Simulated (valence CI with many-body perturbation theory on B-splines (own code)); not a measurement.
## Es XLIX: calculated level list

Level of theory: relativistic CI+MBPT: five valence electrons over a frozen Dirac-Fock core [Kr] 4d10, a basis of 7 s, 7 p, 7 d, 7 f, 4 g, 2 h functions for each j, with the one-electron correlation potential Σ1, the two-electron term Σ2, the three-electron term Σ3, Breit, model QED; selected CI, second order for the rest, scaled by the run's own slope (own B-spline code, finite nucleus).

No measured spectrum was set against this ion. As an estimate, large intervals hold to a few tenths of a per cent, small ones and those within an open d or f shell to about a per cent. Among the levels kept, up to 920 cm⁻¹ of a level comes from second order outside the variational space, and about a tenth of that is noise between levels of different J, which matters for small intervals. Only levels of the ground parity were solved; by the run's estimate the other parity begins above the list, which can be wrong where configurations are misplaced.

Levels 1 to 45 of 194, with energies above the lowest level, (4f5/2^5) J=5/2. "Leading %" is the weight of the configuration and term that name the level; weights of strongly mixed levels are sums over their largest components and can fall short. In the jj column 3d3/2^4 stands for four electrons in 3d with j = 3/2.

| No. | Configuration | Term | J | E (cm⁻¹) | Leading % | g | Leading jj |
| --- | --- | --- | --- | --- | --- | --- | --- |
| 1 | 4f⁵ | ⁴G° | 5/2 | 0 | 35 | 0.741 | 4f5/2^5 (95 %) |
| 2 | 4f⁵ | ⁶H° | 7/2 | 136880 | 42 | 0.968 | 4f5/2^4 4f7/2 (96 %) |
| 3 | 4f⁵ | ⁶H° | 5/2 | 149110 | 32 | 0.909 | 4f5/2^4 4f7/2 (93 %) |
| 4 | 4f⁵ | ⁴F° | 3/2 | 156440 | 37 | 0.839 | 4f5/2^4 4f7/2 (97 %) |
| 5 | 4f⁵ | ⁶F° | 1/2 | 171790 | 39 | -0.091 | 4f5/2^4 4f7/2 (92 %) |
| 6 | 4f⁵ | ²L° | 15/2 | 180960 | 28 | 0.991 | 4f5/2^4 4f7/2 (98 %) |
| 7 | 4f⁵ | ⁶H° | 9/2 | 184820 | 26 | 1.004 | 4f5/2^4 4f7/2 (88 %) |
| 8 | 4f⁵ | ⁴I° | 11/2 | 197980 | 21 | 1.002 | 4f5/2^4 4f7/2 (92 %) |
| 9 | 4f⁵ | ²K° | 13/2 | 203560 | 21 | 0.994 | 4f5/2^4 4f7/2 (91 %) |
| 10 | 4f⁵ | ⁶F° | 7/2 | 213580 | 20 | 1.083 | 4f5/2^4 4f7/2 (80 %) |
| 11 | 4f⁵ | ²G° | 9/2 | 236280 | 17 | 1.090 | 4f5/2^4 4f7/2 (82 %) |
| 12 | 4f⁵ | ⁴P° | 5/2 | 254150 | 19 | 1.268 | 4f5/2^4 4f7/2 (84 %) |
| 13 | 4f⁵ | ⁴G° | 11/2 | 263350 | 25 | 1.119 | 4f5/2^4 4f7/2 (81 %) |
| 14 | 4f⁵ | ⁴P° | 3/2 | 275510 | 27 | 1.523 | 4f5/2^4 4f7/2 (92 %) |
| 15 | 4f⁵ | ⁶H° | 9/2 | 307190 | 32 | 1.019 | 4f5/2^3 4f7/2^2 (89 %) |
| 16 | 4f⁵ | ⁶F° | 5/2 | 313660 | 32 | 0.908 | 4f5/2^3 4f7/2^2 (93 %) |
| 17 | 4f⁵ | ⁴M° | 15/2 | 322090 | 35 | 1.060 | 4f5/2^3 4f7/2^2 (97 %) |
| 18 | 4f⁵ | ⁴F° | 3/2 | 324760 | 48 | 0.751 | 4f5/2^3 4f7/2^2 (96 %) |
| 19 | 4f⁵ | ⁶H° | 11/2 | 325370 | 41 | 1.037 | 4f5/2^3 4f7/2^2 (86 %) |
| 20 | 4f⁵ | ²G° | 7/2 | 329920 | 23 | 1.031 | 4f5/2^3 4f7/2^2 (83 %) |
| 21 | 4f⁵ | ²P° | 1/2 | 330610 | 52 | 0.216 | 4f5/2^3 4f7/2^2 (92 %) |
| 22 | 4f⁵ | ⁴L° | 13/2 | 331710 | 32 | 1.048 | 4f5/2^3 4f7/2^2 (89 %) |
| 23 | 4f⁵ | ⁴M° | 17/2 | 338830 | 53 | 1.016 | 4f5/2^3 4f7/2^2 (99 %) |
| 24 | 4f⁵ | ⁴G° | 7/2 | 350860 | 30 | 1.068 | 4f5/2^3 4f7/2^2 (76 %) |
| 25 | 4f⁵ | ²D° | 5/2 | 353800 | 18 | 1.133 | 4f5/2^3 4f7/2^2 (81 %) |
| 26 | 4f⁵ | ⁴D° | 7/2 | 358450 | 24 | 1.221 | 4f5/2^4 4f7/2 (56 %) |
| 27 | 4f⁵ | ⁶F° | 9/2 | 358660 | 30 | 1.076 | 4f5/2^3 4f7/2^2 (81 %) |
| 28 | 4f⁵ | ⁴L° | 15/2 | 364380 | 49 | 1.002 | 4f5/2^3 4f7/2^2 (96 %) |
| 29 | 4f⁵ | ⁴H° | 9/2 | 366950 | 33 | 1.033 | 4f5/2^3 4f7/2^2 (92 %) |
| 30 | 4f⁵ | ²N° | 19/2 | 367180 | 36 | 1.028 | 4f5/2^3 4f7/2^2 (95 %) |
| 31 | 4f⁵ | ²N° | 21/2 | 369260 | 47 | 1.031 | 4f5/2^3 4f7/2^2 (98 %) |
| 32 | 4f⁵ | ⁴P° | 3/2 | 369470 | 37 | 1.544 | 4f5/2^3 4f7/2^2 (92 %) |
| 33 | 4f⁵ | ⁴I° | 11/2 | 373900 | 24 | 1.028 | 4f5/2^3 4f7/2^2 (93 %) |
| 34 | 4f⁵ | ²M° | 17/2 | 374350 | 51 | 0.999 | 4f5/2^3 4f7/2^2 (98 %) |
| 35 | 4f⁵ | ⁴K° | 13/2 | 375880 | 39 | 0.997 | 4f5/2^3 4f7/2^2 (95 %) |
| 36 | 4f⁵ | ²K° | 13/2 | 379970 | 32 | 1.020 | 4f5/2^3 4f7/2^2 (96 %) |
| 37 | 4f⁵ | ⁶F° | 11/2 | 388820 | 27 | 1.103 | 4f5/2^3 4f7/2^2 (74 %) |
| 38 | 4f⁵ | ⁴F° | 9/2 | 389040 | 23 | 1.056 | 4f5/2^3 4f7/2^2 (93 %) |
| 39 | 4f⁵ | ⁴G° | 5/2 | 390160 | 39 | 0.845 | 4f5/2^3 4f7/2^2 (91 %) |
| 40 | 4f⁵ | ²K° | 15/2 | 403620 | 40 | 1.069 | 4f5/2^3 4f7/2^2 (95 %) |
| 41 | 4f⁵ | ⁴D° | 7/2 | 405910 | 24 | 1.122 | 4f5/2^3 4f7/2^2 (84 %) |
| 42 | 4f⁵ | ⁴G° | 5/2 | 407930 | 39 | 1.104 | 4f5/2^3 4f7/2^2 (92 %) |
| 43 | 4f⁵ | ²H° | 11/2 | 413980 | 38 | 0.997 | 4f5/2^3 4f7/2^2 (93 %) |
| 44 | 4f⁵ | ²D° | 3/2 | 418710 | 28 | 1.261 | 4f5/2^3 4f7/2^2 (95 %) |
| 45 | 4f⁵ | ⁴H° | 7/2 | 419090 | 30 | 0.915 | 4f5/2^3 4f7/2^2 (92 %) |

Where two levels of one J and parity lie close, their mixing, g and order are uncertain.

The ionisation energy to 4f⁴ ⁵I4 of the next ion comes out as 2546.3 eV (NIST: 2490 ± 120 eV (theoretical)). All 194 levels together are meant to be complete up to 977380 cm⁻¹.

Run time: the calculation behind this took 5.1 min on one thread of Intel Xeon at 2.3 GHz. The host was shared, so the time is rough.
